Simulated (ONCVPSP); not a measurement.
**Np (Z = 93), ONCV: configuration errors across variants**

ONCVPSP 4.0.1 input, shortened (lines: element, Z, core and valence counts, functional; n l f; lmax; l rc ep ncon nbas qcut; lloc lpopt rc5 dvloc0; l nproj debl; icmod fcfact rcfact), LDA (Perdew-Wang 92), scalar-relativistic:

```
  Np 93.00   13    5  -001012      upf
    1    0    2.00
    2    0    2.00
    2    1    6.00
    3    0    2.00
    3    1    6.00
    3    2   10.00
    4    0    2.00
    4    1    6.00
    4    2   10.00
    4    3   14.00
    5    0    2.00
    5    1    6.00
    5    2   10.00
    5    3    4.00
    6    0    2.00
    6    1    6.00
    6    2    1.00
    7    0    2.00
    3
    0    2.55    0.00    4    8    6.20
    1    2.40    0.00    4    8    4.60
    2    3.60    0.00    3    8    4.10
    3    1.60    0.00    4    9   10.30
    4    3    1.60    3.00
    0    2    1.10
    1    2    3.80
    2    2    2.00
    3    3    0.60
    3    2.50    1.55
```

All-electron excitation energies from the reference (eV): (1) 5f4 6s2 6p6 6d1 7s1 7.042; (2) 5f4 6s2 6p6 6d1 7s0 19.592; (3) 5f4 6s2 6p6 6d2 7s1 2.135.

2 further variants failed, have other tests or another functional or relativity, and are left out.

A true bound ghost makes a file unfit for plane-wave use even where its test errors are small: the radial tests pick states by their node count and pass the ghost by.

Errors AE − PS in meV (a dash: test not solved or not reliable):

| change | (1) | (2) | (3) | bound ghosts | GHOST(+) flags above zero |
| --- | --- | --- | --- | --- | --- |
| base | -4.3 | -13 | -7.2 | none | s |
| core correction Teter function, fcfact 2.5, rcfact 1.48 | -4.3 | -12 | -6.8 | none | s |
| f: debl 1.3 | -4.3 | -13 | -7.2 | none | s |
| local potential polynomial inside 1.50 bohr (lpopt 5, dvloc0 0 Ha) | -4.3 | -13 | -7.0 | s | p |
| s: rc 2.72 | -4.4 | -13 | -7.6 | none | s |
| p: ncon 5, nbas 9 | -4.3 | -13 | -7.2 | none | s |
| core correction Teter function, fcfact 2.9, rcfact 1.55 | -4.3 | -13 | -7.4 | none | s |

Q: Give the same row for: core correction Teter function fitted to the true core (icmod 2), fcfact 0.25.

A: -4.2, -12, -6.5; bound ghosts: none; GHOST(+) flags above zero: s.

Cost: 8 timed runs behind this needed 5.3 to 5.6 s of wall time each (median 5.5 s), on one thread (processor not recorded).
